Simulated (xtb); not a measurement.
Cl2Ga (SMILES [Cl][Ga+][Cl]), charge +1, singlet, from a rough starting geometry (GFN-xTB shapes and energies of metal compounds can be far from the true ones).

Here is a job for xtb.
```
$ xtb mol.xyz --gfn 2 --chrg 1 --opt vtight --json

# file mol.xyz
3

Ga    -0.04086098    -0.00004252    -0.01834998
Cl     1.44558024     0.29803622    -1.35463432
Cl    -1.48480713    -0.35329062     1.36346695
```

Problem. Predict the HOMO-LUMO gap from GFN2-xTB (xtb).

Solution. 3.13 eV

Problem. Predict the total energy at the end of the optimisation from GFN2-xTB.

Solution. -270.3743 eV
